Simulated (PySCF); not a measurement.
Work out the structure from these simulated measurements.

Formula: C6H9FO.

| Property | Result |
| --- | --- |
| 1H NMR | chemical shifts (computed TMS as zero) by class: 5.21 (1 H), 5.15 (1 H), 5.01 (1 H), 1.33 (3 H), 1.26 (3 H) ppm [GIAO PBE0/pcSseg-1] |
| Polarisability | 74.4 au [PBE0/def2-SVPD] |
| UV, first state | lowest singlet excitation: 6.22 eV (199 nm, f = 0.138) [TDDFT PBE0/def2-SVPD] |
| Rotational structure | rotational constants A, B, C: 3.239, 1.751, 1.258 GHz [GFN2-xTB] |
| 13C NMR | chemical shifts (computed TMS as zero) by class: 172.7 (1 C), 110.9 (1 C), 82.6 (1 C), 81.1 (1 C), 26.3 (1 C), 23.5 (1 C) ppm [GIAO PBE0/pcSseg-1] |
| Dipole | 0.82 D [PBE0/def2-SVPD] |

Electronic properties: PySCF, gas phase, density fitting. Levels stand in brackets. Geometry: GFN2-xTB; no solvent, vibrations or thermal averaging. NMR values are class means; diastereotopic atoms form classes of their own.

Question: Give a SMILES that accounts for the data.

Answer: Numbering: `[CH3:1][C@@H:2]1[CH:3]=[C:4]([F:5])[C@@H:6]([CH3:7])[O:8]1`. Its formula, C6H9FO, gives 2 degrees of unsaturation: 1 ring and 1 π bond in the structure found. 6 carbons fall into 6 classes; from least to most shielded: vinylic C–F carbon [C4] (172.7 ppm), alkene CH carbon [C3] (110.9 ppm), ring sp3 carbon bound to oxygen [C2] (82.6 ppm), ring sp3 carbon bound to oxygen [C6] (81.1 ppm), methyl carbon [C1] (26.3 ppm), methyl carbon [C7] (23.5 ppm). Hydrogen classes from least to most shielded: 1 H on an sp3 carbon bound to oxygen, C2 (5.21 ppm), 1 H on an alkene CH carbon, C3 (5.15 ppm), 1 H on an sp3 carbon bound to oxygen, C6 (5.01 ppm), 3 H on a methyl carbon, C7 (1.33 ppm), 3 H on a methyl carbon, C1 (1.26 ppm, a mean of values up to 0.6 ppm apart in this geometry). The optimised geometry has point group C1 and is an asymmetric top. Structure: `C[C@@H]1C=C(F)[C@@H](C)O1`. Computed isomers that give other values at the same levels: `C[C@@H]1C=C[C@@H](CF)O1` (13C chemical shifts (computed TMS as zero) by class: 140.1 (1 C), 137.0 (1 C), 90.1 (1 C), 90.1 (1 C), 89.0 (1 C), 25.3 (1 C) ppm); `CC(C)=C(C)C(=O)F` (13C chemical shifts (computed TMS as zero) by class: 177.6 (1 C), 165.3 (1 C), 122.8 (1 C), 30.8 (1 C), 29.4 (1 C), 16.5 (1 C) ppm); `C#CC[C@@H](CF)OC` (13C chemical shifts (computed TMS as zero) by class: 92.9 (1 C), 85.8 (1 C), 85.7 (1 C), 77.4 (1 C), 61.0 (1 C), 23.5 (1 C) ppm). The assignments are read from this structure; whether some other isomer fits the data as well wasn't checked. The mirror image fits equally.

Wall times with 17 atoms in the input: PBE0/pcSseg-1 NMR shielding (4 runs), 13 to 43 s each; TDDFT PBE0/def2-SVPD, 53 s. They ran on one thread of AMD EPYC 9R45 or Arm Neoverse V1 (where recorded). The times give a sense of scale, and aren't a controlled comparison. Some hosts were shared with other jobs.
